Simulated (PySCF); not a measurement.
Numbering as in the mapped SMILES `[CH3:1][O:2][Si@@H:3]1[CH2:4][CH2:5][C@@H:6]1[C@@H:7]([CH3:8])[F:9]` (H(Xn): hydrogen on atom n). Ha(C4), Ha(C5) are cis to O2 on the ring; Hb(C4), Hb(C5) are trans to O2 on the ring.

- shieldings: GIAO PBE0/pcSseg-1
- GFN2-xTB structure
- run in PySCF 2.14.0 with density-fitted response routines
- gas phase, relativity neglected, rapidly exchanging positions averaged, one conformer

δ = σ(ref) − σ, references computed at the same level: 13C vs TMS.

Question: Do the 13C shifts follow the atomic charges (in e)? Tabulate both.

Answer: 
```json
{"atoms": "C7", "hybridisation": "sp3", "δ (ppm)": "95.2", "σ para (ppm)": "-152", "Hirshfeld": "+0.07", "IAO": "+0.19", "Mulliken": "+0.17", "ESP-fitted": "+0.39"}
{"atoms": "C1", "hybridisation": "sp3", "δ (ppm)": "53.7", "σ para (ppm)": "-109", "Hirshfeld": "-0.03", "IAO": "-0.20", "Mulliken": "-0.01", "ESP-fitted": "-0.18"}
{"atoms": "C6", "hybridisation": "sp3", "δ (ppm)": "48.8", "σ para (ppm)": "-119", "Hirshfeld": "-0.13", "IAO": "-0.43", "Mulliken": "-0.58", "ESP-fitted": "-0.25"}
{"atoms": "C8", "hybridisation": "sp3", "δ (ppm)": "22.9", "σ para (ppm)": "-84", "Hirshfeld": "-0.13", "IAO": "-0.43", "Mulliken": "-0.22", "ESP-fitted": "-0.55"}
{"atoms": "C4", "hybridisation": "sp3", "δ (ppm)": "18.8", "σ para (ppm)": "-88", "Hirshfeld": "-0.17", "IAO": "-0.57", "Mulliken": "-0.52", "ESP-fitted": "-0.49"}
{"atoms": "C5", "hybridisation": "sp3", "δ (ppm)": "18.5", "σ para (ppm)": "-84", "Hirshfeld": "-0.07", "IAO": "-0.26", "Mulliken": "-0.18", "ESP-fitted": "-0.03"}
```

Correlation coefficients of δ with charge over these carbons: Hirshfeld +0.84, IAO +0.85, Mulliken +0.63, ESP-fitted +0.80; with the paramagnetic shielding -0.98. With so few points these coefficients are fragile. Charge is one influence among several: hybridisation and low-lying excitations act through the paramagnetic term.

Shifts are as computed. Against solution values, carbons near 30 ppm lie about +3 ppm off and those near 130 ppm about +5 ppm. Of 1309 compounds with measured shifts, 239 miss one by over three times the rms of a fit or turn the order of signals round; such compounds aren't used in these exercises.

The PBE0/pcSseg-1 NMR shielding run behind this (22 atoms in its input) took 88 s (wall time) on one thread of Arm Neoverse N1, with a peak memory of 1 GiB. The host was shared with other jobs.
